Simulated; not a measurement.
Isolated molecules relaxed with PBE0-D4/def2-TZVP; ΔE leaves out vibrations. CBS: MP2 limit from def2 TZ/QZ plus the TZ coupled-cluster correction, frozen cores. This one scheme is used for every species. For Ge outer-core shells are correlated without core-valence functions, which leaves a few kJ/mol of doubt a bond. Scalar relativity is left out up to krypton.

`N#[C][Ge]([C]#N)([C]#N)[C]#N` + `[F][AlH][F]` → `N#[C][Al]([F])[F]` + `N#[C][GeH]([C]#N)[C]#N`  (formal exchange of groups at a C–Ge bond)

```tsv
species	HF/def2-SVP energy (Eh)
`N#[C][Ge]([C]#N)([C]#N)[C]#N`	-2444.04057
`[F][AlH][F]`	-441.28291
`N#[C][Al]([F])[F]`	-532.96198
`N#[C][GeH]([C]#N)[C]#N`	-2352.39243
```

**Question.** Work out ΔE.

**Answer.** ΔE = (-532.96198) + (-2352.39243) − (-2444.04057) − (-441.28291) = -0.03093 Eh = -81.2 kJ/mol. CCSD(T)/CBS gives -73.4 kJ/mol.

Largest T1 diagnostic among the species: 0.014.

At CCSD(T), def2-SVP lies +4.0 kJ/mol from the extrapolated value and def2-TZVPP +4.8 kJ/mol. The D4 term adds +3.6 kJ/mol with B3LYP and +2.3 kJ/mol with PBE0; it sums over pairs of atoms, weighted by their polarisabilities, and B3LYP, whose exchange is more repulsive, gets the larger term.

B3LYP here is the variant with VWN-RPA as its local correlation; programs differ in this.

Wall times of runs on species here: PBE0-D4/def2-TZVP vibrational analysis (4 runs), 21 s to 2.7 min each. They ran on 2 to 4 threads of AMD EPYC 7R13 or Arm Neoverse V2 (where recorded), plus one NVIDIA H100 GPU for one of the runs. Some shared hosts and GPUs; development build.
